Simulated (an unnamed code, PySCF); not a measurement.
Energy difference R1 + R2 → P1, each structure at its B3LYP-D3(BJ)/def2-TZVP stationary point, reached from a drawn start (curvature not checked).
R1: C3H9Ga (SMILES [CH3][Ga]([CH3])[CH3]), charge 0, multiplicity 1.
P1, C3H11GaO (SMILES O.[CH3][Ga]([CH3])[CH3]) (charge 0, multiplicity 1, Z-matrix in Å and degrees):
```
Ga
C 1 1.9911
H 2 1.0915 1 111.42
H 2 1.0915 3 108.40 1 -122.98
H 2 1.0933 3 107.56 4 -116.02
C 1 2.0027 2 119.37 3 39.35
H 6 1.0930 1 112.27 2 -164.78
H 6 1.0932 7 108.60 1 -124.18
H 6 1.0932 7 106.97 8 -114.93
C 1 2.0028 2 119.38 3 -160.16
H 10 1.0930 1 112.27 2 164.76
H 10 1.0932 11 108.59 1 124.18
H 10 1.0932 11 106.98 12 114.93
O 1 2.2896 2 99.12 3 -60.40
H 14 0.9653 1 107.77 2 122.85
H 14 0.9653 15 106.54 1 -115.50
```
R2, H2O (SMILES O) (charge 0, multiplicity 1):
```xyz
3

O      0.00000     0.00000     0.38961
H      0.00000     0.76499    -0.19486
H      0.00000    -0.76499    -0.19486
```

P less R. No zero-point or thermal terms; no spin–orbit coupling. One arrangement of each flexible species, with no search for the lowest. No counterpoise correction.

Run with the unnamed code (Gaussian basis) for Hartree–Fock, density functionals and correlated methods; PySCF for the D3/D4 terms. All values are computed, each at the level named.

### Question
One of these levels gives -14.62 kcal/mol for the reaction energy. Name it.
A) r2SCAN-D3(BJ)/def2-TZVPPD
B) BLYP-D4/def2-TZVPPD
C) SVWN5/def2-TZVPPD

### Answer
C, SVWN5/def2-TZVPPD. The others give -8.96 (BLYP-D4/def2-TZVPPD), -12.01 (r2SCAN-D3(BJ)/def2-TZVPPD)

The unnamed code is a first-principles code.
